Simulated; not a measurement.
All-electron atom: the antimony ion Sb3+ in [Kr] 4d8 5s2 6s2 (not the ground configuration). Method: Dirac Kohn-Sham, LDA (Slater exchange, Perdew-Wang correlation), spin-unpolarised, spherical densities, finite nucleus; open shells are shared between the two j in proportion to 2j + 1; Fermi nuclear charge, rms radius 4.6802 fm; computed with a radial shooting solver on a logarithmic mesh with Libxc functionals.

Spin-orbit splittings of the eigenvalues, e(l+1/2) - e(l-1/2), with zeta = 2 splitting/(2l+1) and mean radii in bohr:

[
 {"shell": "2p", "occ.": "6", "splitting (eV)": "251.5", "zeta (eV)": "167.6", "<r> j=l-1/2": "0.1033", "<r> j=l+1/2": "0.1088"},
 {"shell": "3p", "occ.": "6", "splitting (eV)": "46.44", "zeta (eV)": "30.96", "<r> j=l-1/2": "0.3210", "<r> j=l+1/2": "0.3324"},
 {"shell": "3d", "occ.": "10", "splitting (eV)": "9.671", "zeta (eV)": "3.869", "<r> j=l-1/2": "0.3032", "<r> j=l+1/2": "0.3068"},
 {"shell": "4p", "occ.": "6", "splitting (eV)": "9.015", "zeta (eV)": "6.010", "<r> j=l-1/2": "0.8184", "<r> j=l+1/2": "0.8457"},
 {"shell": "4d", "occ.": "8", "splitting (eV)": "1.405", "zeta (eV)": "0.5620", "<r> j=l-1/2": "0.9639", "<r> j=l+1/2": "0.9742"}
]

Timing: the run behind this took 0.12 s on one thread (processor not recorded).
